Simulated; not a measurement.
Results of a calculation; reference values are marked as such.
Kinetic energies: the exact non-interacting value of the Kohn-Sham orbitals and orbital-free approximations, in hartree. Species: Am [Rn] 5f7 7s2; In3+ [Kr] 4d10; Ga+ [Ar] 3d10 4s2. Code: a radial shooting solver on a logarithmic mesh with Libxc functionals. Model: non-relativistic Kohn-Sham, exchange-only B88, spin-polarised, spherical densities, point nucleus. Every spin shell is full or empty, so the densities are truly spherical. Functionals are evaluated on that one density, not self-consistently.

functional           Am     In3+      Ga+
exact           27696.1  5738.40  1923.28
Thomas-Fermi      26491   5433.1   1802.8
von Weizsacker   9252.4   2401.3   938.59
TF + vW           35743   7834.4   2741.4
TF + vW/5         28341   5913.3   1990.5
APBEK             27713   5745.8   1923.4
Pearson           27482   5685.5   1899.3
LKT               31831   6849.0   2366.7
DePristo-Kress    27644   5733.5   1920.0

Time and hardware: 3 timed runs behind this took 0.27 to 0.63 s of wall time each, on one thread (processor not recorded).
